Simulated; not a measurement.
Species: S III. Configuration: [Ne] 3s2 3p2. All-electron calculation, Dirac Kohn-Sham, PBE, spin-unpolarised, spherical densities, point nucleus; open shells fill j = l - 1/2 first. Program: a radial shooting solver on a logarithmic mesh with Libxc functionals.

Normalised radial functions P(r) = r R(r) (large component), r in bohr:

```
   r/bohr * 2p1/2, o 3p1/2, + 3d3/2 (the largest magnitude, 1.44, reaches the edge; | marks zero, & curves that meet)
  0.01101                             &
  0.01411                             &
  0.01822                             &*
  0.02335                             &*
  0.02993                             +o*
  0.03866                             +o *
  0.04954                             +o  *
  0.06348                             + o   *
    0.082                             +  o     *
   0.1051                             +   o       *
   0.1347                             +    o          *
   0.1739                             +     o              *
   0.2229                             |+     o                 *
   0.2879                             |+     o                   *
    0.369                             | +   o                    *
   0.4728                             |  &                    *
   0.6108                            o|    +             *
   0.7827                       o     |      +    *
    1.003                  o          |      * +
    1.296              o              |  *       +
     1.66              o              |*          +
    2.128                 o           *           +
    2.748                     o       *         +
    3.522                         o   *       +
    4.549                            o*   +
     5.83                             & +
    7.471                             &+
```

2p1/2: eigenvalue -183.07 eV, 0 radial nodes, <r> = 0.440 bohr, 90 % of the charge inside 0.733 bohr. 3p1/2: eigenvalue -28.032 eV, 1 radial node at r = 0.573 bohr, <r> = 1.76 bohr, 90 % of the charge inside 2.69 bohr. 3d3/2 (empty): eigenvalue -13.058 eV, 0 radial nodes, <r> = 2.40 bohr, 90 % of the charge inside 3.85 bohr.

The run behind this took 0.12 s on one thread (processor not recorded).
